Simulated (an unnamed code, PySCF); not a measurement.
Process, species as SMILES: CC1=[C]C1 -> C1(=[C-]C1)C (an electron is taken up)
Geometries: B3LYP-D3(BJ)/def2-TZVP minima from the unnamed code (def2-SVP for the largest species), a single conformer each. At least one UHF reference is markedly spin-contaminated, which strains HF and MP2.

Property: adiabatic electron affinity (electronic energy difference), positive where the reaction releases energy, in eV. Frozen core in correlated methods unless marked; unrestricted references for open shells; no spin-orbit coupling. Non-relativistic. Rows without aug- sets lack part of the diffuse shells that anions need, so they hang on the basis. CBS(X,Y): correlation extrapolated as X^-3; Hartree-Fock from the larger set. [CCSD(T)-MP2]/basis is that difference in the basis named.

RI-MP2/CBS(aug-cc-pVTZ,aug-cc-pVQZ)+[CCSD(T)-MP2]/aug-cc-pVTZ (unnamed code) gives 1.51 eV.

Task: Another calculation gave 1.40 eV. Which level was it?
A) r2SCAN/def2-TZVPD (unnamed code)
B) SVWN5/def2-TZVPD (unnamed code)
C) HF/def2-TZVPD (PySCF)
D) wB97X-V/def2-TZVPD (unnamed code)

Result: D, wB97X-V/def2-TZVPD (unnamed code). The others give 1.25 (r2SCAN), 1.54 (SVWN5), 0.26 (HF) eV.
